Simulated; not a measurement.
Task: Species: Lr69+. Configuration: [Ar] 3d10 4s2 4p4. All-electron calculation, Dirac Kohn-Sham, LB94 model potential, spin-unpolarised, spherical densities, finite nucleus; open shells fill j = l - 1/2 first; Fermi nuclear charge, rms radius 5.95 fm (estimated from 0.836 A^(1/3) + 0.57 fm). Program: a radial shooting solver on a logarithmic mesh with Libxc functionals. Some entries of the table are withheld. Estimate them.

| orbital | occ. | eigenvalue (hartree) | <r> (bohr) |
|---|---|---|---|
| 1s1/2 | 2 | -5816.545 | 0.01142 |
| 2s1/2 | 2 | -1270.885 | 0.04690 |
| 2p1/2 | 2 | (1) | 0.03718 |
| 2p3/2 | 4 | (2) | 0.04898 |
| 3s1/2 | 2 | -447.8724 | 0.1215 |
| 3p1/2 | 2 | -433.2738 | 0.1130 |
| 3p3/2 | 4 | -371.1204 | 0.1328 |
| 3d3/2 | 4 | -348.7817 | (3) |
| 3d5/2 | 6 | -336.9185 | (4) |
| 4s1/2 | 2 | -218.4881 | 0.2423 |
| 4p1/2 | 2 | (5) | 0.2363 |
| 4p3/2 | 2 | (6) | 0.2648 |

Result: 
(1) 2p1/2 eigenvalue (hartree): -1239.229
(2) 2p3/2 eigenvalue (hartree): -985.7048
(3) 3d3/2 <r> (bohr): 0.1135
(4) 3d5/2 <r> (bohr): 0.1191
(5) 4p1/2 eigenvalue (hartree): -211.9572
(6) 4p3/2 eigenvalue (hartree): -190.1830

Run time: the calculation behind this took 0.11 s (wall time) on one thread (processor not recorded).
